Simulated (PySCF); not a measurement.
Input for PySCF:
```python
from pyscf import gto, scf, mcscf
import numpy

mol = gto.M(
    atom='''
C     1.68399275   -0.75627949    0.18662392
Si   -0.01381638    0.00313002   -0.00052873
C    -1.71508915   -0.72275243    0.29665424
O     0.12122389    1.49745351   -0.49249098
H     1.86753765   -1.08765356    1.20863016
H     1.80838456   -1.62955485   -0.45361907
H     2.45673801   -0.03061478   -0.07744533
H    -2.32074442   -0.70398800   -0.61195803
H    -2.26136387   -0.16000297    1.05668296
H    -1.67002799   -1.75793249    0.63252440
H    -0.47030742    2.22048985   -0.70715399
''',
    basis='sto-3g',
    charge=1,
    verbose=4,
)

mf = scf.RHF(mol)
mf.kernel()
mc = mcscf.CASCI(mf, 3, 2)
mc.fix_spin_(ss=0.0)
mc.kernel()
occ = numpy.linalg.eigvalsh(mc.fcisolver.make_rdm1(mc.ci, mc.ncas, mc.nelecas))[::-1]
ss = mc.fcisolver.spin_square(mc.ci, mc.ncas, mc.nelecas)[0]
print('natural occupations', occ.round(4), ' <S^2>', round(ss, 4))
```

What is the computed total energy (PySCF with CASCI(2,3)/STO-3G)?

-438.1944 Eh

What is the computed SCF-reference HOMO-LUMO gap (CASCI(2,3)/STO-3G)?

15.51 eV

Estimate the natural occupations of the active orbitals that CASCI(2,3)/STO-3G returns for this input.

1.99, 0.01, 0.00

Estimate the number of basis functions that CASCI(2,3)/STO-3G returns for this input.

31

Predict the nuclear repulsion energy from CASCI(2,3)/STO-3G.

168.9702 Eh

What SCF-reference HOMO energy does CASCI(2,3)/STO-3G give?

-16.40 eV
